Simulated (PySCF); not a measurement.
Isomers of C6H13FSi, mass 132.077 u with the commonest isotopes. Computed with PBE0/pcSseg-1 in PySCF (dipole) on a GFN2-xTB geometry, gas phase. One conformer each, none proved a minimum here; rigid rotors.

Task: Order these by rotational constant A, smallest first.
A. `[F:1][CH2:2][C@H:3]1[CH2:4][CH2:5][CH2:6][SiH2:7][CH2:8]1` with F1–C2–C3–C4 -60°, C2–C3–C4–C5 -168°, C3–C4–C5–C6 -70°, C4–C5–C6–Si7 57°, C5–C6–Si7–C8 -43°
B. `[CH3:1][C:2]([CH3:3])=[CH:4][SiH2:5][C@@H:6]([CH3:7])[F:8]` with C2–C4–Si5–C6 176°, C4–Si5–C6–C7 68°
C. `[CH2:1]=[C:2]([CH3:3])[SiH2:4][C@H:5]([F:6])[CH2:7][CH3:8]` with C1–C2–Si4–C5 115°, C2–Si4–C5–F6 70°, Si4–C5–C7–C8 -177°

Result: C (2359 MHz), A (2813 MHz), B (3685 MHz).

Task: Order these by rotational constant B, largest first.
A. `[CH3:1][C:2]([CH3:3])=[CH:4][SiH2:5][C@@H:6]([CH3:7])[F:8]` with C2–C4–Si5–C6 176°, C4–Si5–C6–C7 68°
B. `[F:1][CH2:2][C@H:3]1[CH2:4][CH2:5][CH2:6][SiH2:7][CH2:8]1` with F1–C2–C3–C4 -60°, C2–C3–C4–C5 -168°, C3–C4–C5–C6 -70°, C4–C5–C6–Si7 57°, C5–C6–Si7–C8 -43°
C. `[CH2:1]=[C:2]([CH3:3])[SiH2:4][C@H:5]([F:6])[CH2:7][CH3:8]` with C1–C2–Si4–C5 115°, C2–Si4–C5–F6 70°, Si4–C5–C7–C8 -177°

Result: B (1115 MHz), C (970.8 MHz), A (697.5 MHz).

Task: Order these by rotational constant C, largest first.
A. `[CH3:1][C:2]([CH3:3])=[CH:4][SiH2:5][C@@H:6]([CH3:7])[F:8]` with C2–C4–Si5–C6 176°, C4–Si5–C6–C7 68°
B. `[F:1][CH2:2][C@H:3]1[CH2:4][CH2:5][CH2:6][SiH2:7][CH2:8]1` with F1–C2–C3–C4 -60°, C2–C3–C4–C5 -168°, C3–C4–C5–C6 -70°, C4–C5–C6–Si7 57°, C5–C6–Si7–C8 -43°
C. `[CH2:1]=[C:2]([CH3:3])[SiH2:4][C@H:5]([F:6])[CH2:7][CH3:8]` with C1–C2–Si4–C5 115°, C2–Si4–C5–F6 70°, Si4–C5–C7–C8 -177°

Result: C (942.8 MHz), B (905.4 MHz), A (619.4 MHz).

| SMILES | point group | Ia (u·Å²) | Ib (u·Å²) | Ic (u·Å²) | κ | μa (D) | μb (D) | μc (D) |
| --- | --- | --- | --- | --- | --- | --- | --- | --- |
| C=C(C)[SiH2][C@H](F)CC | C1 | 214.21 | 520.58 | 536.03 | -0.96 | 0.18 | 1.16 | 0.75 |
| CC(C)=C[SiH2][C@@H](C)F | C1 | 137.15 | 724.61 | 815.90 | -0.95 | 2.86 | 1.37 | 0.02 |
| FC[C@H]1CCC[SiH2]C1 | C1 | 179.64 | 453.07 | 558.19 | -0.78 | 0.46 | 0.50 | 1.33 |

Cost: 3 timed runs behind this (PBE0/pcSseg-1 NMR shielding; inputs of 21 atoms) needed 26 to 94 s of wall time each, on one thread of Arm Neoverse V2 or Intel Xeon 6975P-C (where recorded). Some hosts were shared with other jobs, which can slow a run.
